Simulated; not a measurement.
Question: Species: the californium ion Cf15+. Configuration: [Hg] 5f3. Method: scalar-relativistic Kohn-Sham, PBEsol, spin-polarised, spherical densities, finite nucleus; open shells are filled with parallel spins first (spin-orbit coupling, left out, can overturn this in heavy ions); Fermi nuclear charge, rms radius 5.84 fm (estimated from 0.836 A^(1/3) + 0.57 fm); computed with a radial shooting solver on a logarithmic mesh with Libxc functionals. Some entries of the table are withheld. Estimate them.

| orbital | occ. | eigenvalue (hartree) | <1/r> (bohr^-1) |
|---|---|---|---|
| 1s down | 1 | -4988.040 | 137.9 |
| 1s up | 1 | -4988.040 | 137.9 |
| 2s up | 1 | -964.5804 | 32.57 |
| 2s down | 1 | -964.5795 | 32.57 |
| 2p up | 3 | -784.6972 | 26.20 |
| 2p down | 3 | -784.6964 | 26.20 |
| 3s up | 1 | -256.2762 | 11.93 |
| 3s down | 1 | -256.2532 | 11.93 |
| 3p up | 3 | -207.0575 | 10.16 |
| 3p down | 3 | -207.0333 | 10.16 |
| 3d up | 5 | -168.3443 | 9.355 |
| 3d down | 5 | -168.3250 | 9.355 |
| 4s up | 1 | -75.29551 | 5.233 |
| 4s down | 1 | -75.28061 | 5.233 |
| 4p up | 3 | -59.23440 | 4.525 |
| 4p down | 3 | -59.22130 | 4.525 |
| 4d up | 5 | -44.49221 | 4.086 |
| 4d down | 5 | -44.47743 | 4.086 |
| 4f up | 7 | -29.41629 | 3.751 |
| 4f down | 7 | -29.39372 | 3.752 |
| 5s up | 1 | -25.00388 | 2.431 |
| 5s down | 1 | -24.93256 | 2.436 |
| 5p up | 3 | (1) | 2.093 |
| 5p down | 3 | (2) | 2.097 |
| 5d up | 5 | -14.63686 | 1.798 |
| 5d down | 5 | -14.53555 | 1.802 |
| 6s up | 1 | -10.95367 | 1.216 |
| 6s down | 1 | -10.85413 | 1.212 |
| 5f up | 3 | -9.63442 | (3) |
| 5f down | 0 | -9.52614 | (4) |

Answer: 
(1) 5p up eigenvalue (hartree): -19.79142
(2) 5p down eigenvalue (hartree): -19.70294
(3) 5f up <1/r> (bohr^-1): 1.451
(4) 5f down <1/r> (bohr^-1): 1.452

Cost: the run behind this needed 0.29 s of wall time on one thread (processor not recorded).
